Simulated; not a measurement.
Values are calculated unless marked as measured or tabulated.
Exchange energies: the exact (Fock) value of the Kohn-Sham orbitals and density-functional approximations, as 100 (|E| - |E exact|)/|E exact|, negative where the magnitude is too small. Species: Bi [Hg] 6p3; Rn3+ [Hg] 6p3; At2+ [Hg] 6p3. Level of theory: non-relativistic Kohn-Sham, exchange-only LDA, spin-polarised, spherical densities, point nucleus (a radial shooting solver on a logarithmic mesh with Libxc functionals). Every spin shell is full or empty, so the densities are truly spherical. Functionals are evaluated on that one density, not self-consistently.

[
 {"functional": "exact (hartree)", "Bi": "-365.945", "Rn3+": "-386.368", "At2+": "-379.600"},
 {"functional": "LDA", "Bi": "-3.75", "Rn3+": "-3.72", "At2+": "-3.73"},
 {"functional": "B88", "Bi": "+0.05", "Rn3+": "+0.03", "At2+": "+0.04"},
 {"functional": "PBE", "Bi": "-0.35", "Rn3+": "-0.37", "At2+": "-0.37"},
 {"functional": "PBEsol", "Bi": "-1.78", "Rn3+": "-1.78", "At2+": "-1.78"},
 {"functional": "revPBE", "Bi": "-0.27", "Rn3+": "-0.29", "At2+": "-0.29"},
 {"functional": "PW91", "Bi": "+0.03", "Rn3+": "+0.01", "At2+": "+0.02"},
 {"functional": "PW86", "Bi": "-0.42", "Rn3+": "-0.45", "At2+": "-0.44"},
 {"functional": "OPTX", "Bi": "+1.92", "Rn3+": "+1.95", "At2+": "+1.94"},
 {"functional": "B86b", "Bi": "-0.02", "Rn3+": "-0.04", "At2+": "-0.03"},
 {"functional": "G96", "Bi": "+0.45", "Rn3+": "+0.44", "At2+": "+0.44"},
 {"functional": "APBE", "Bi": "+0.23", "Rn3+": "+0.20", "At2+": "+0.21"},
 {"functional": "revTPSS", "Bi": "-0.91", "Rn3+": "-0.93", "At2+": "-0.92"},
 {"functional": "SCAN", "Bi": "+0.04", "Rn3+": "+0.02", "At2+": "+0.03"},
 {"functional": "Tao-Mo", "Bi": "-0.85", "Rn3+": "-0.86", "At2+": "-0.86"},
 {"functional": "MVS", "Bi": "+0.06", "Rn3+": "+0.04", "At2+": "+0.05"}
]

Timing: 3 timed runs behind this took 0.43 to 0.45 s of wall time each, on one thread of Arm Neoverse N1. The hosts were shared with other jobs, which can slow a run.
